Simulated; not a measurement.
Starting geometry of a relaxation: C3H10Ga2 (intended: SMILES C[C@H]([GaH2])[CH2][GaH2]), bond C1-H7 stretched by 0.5 A.

```xyz
15

C     -0.4862     1.4036     0.1855
C     -0.7769     0.0542    -0.4388
Ga    -1.1519    -1.3300     0.8685
C      0.4725    -0.3027    -1.2555
Ga     1.9652    -0.3573     0.0507
H     -1.1199     2.1591    -0.3630
H     -1.0123     1.4997     1.7064
H      0.5674     1.7153     0.0776
H     -1.6077     0.1029    -1.1731
H     -2.7222    -1.8945     0.9855
H     -0.5699    -1.1725     2.2918
H      0.3642    -1.2826    -1.7638
H      0.7095     0.4970    -1.9878
H      2.1521    -1.6412     0.9186
H      3.2161     0.5489    -0.1026
```
Charge 0, spin multiplicity 1.

Calculation: PBE0/def2-TZVP, restricted.

After 56 energy evaluations the energy has fallen by 3.48 eV and it rearranges. Against the start: Newly counted as bonds: C1–H7 (1.61 → 1.09 Å), Ga3–Ga5 (3.37 → 2.54 Å), Ga3–H14 (3.32 → 1.78 Å), Ga5–H10 (5.02 → 1.78 Å). The end point (C1): minimum.

Final geometry:
```xyz
15

C     -0.9945     1.7395     0.0494
C     -0.7185     0.2688    -0.2277
Ga    -0.3180    -0.8875     1.3625
C      0.4894     0.0315    -1.1565
Ga     1.5189    -1.4416    -0.3019
H     -1.1763     2.2898    -0.8811
H     -1.8692     1.8795     0.6907
H     -0.1448     2.2198     0.5447
H     -1.6066    -0.1777    -0.6883
H      0.1095    -2.3066     0.3570
H     -0.8190    -1.3034     2.7804
H      0.1963    -0.1801    -2.1877
H      1.1305     0.9182    -1.1824
H      1.4512    -0.6713     1.3140
H      2.7511    -2.3788    -0.4732
```

On the way the run lingered on a plateau 0.43 eV above its end. Bonds are judged by distance (1.2 times the sum of covalent radii, 1.32 for bridging hydrogen, 1.5 where pieces are held stiffly; atoms across a flat four-ring of two O, N, S or halogen bridges, and doubly bridged s-block atoms, are not joined).
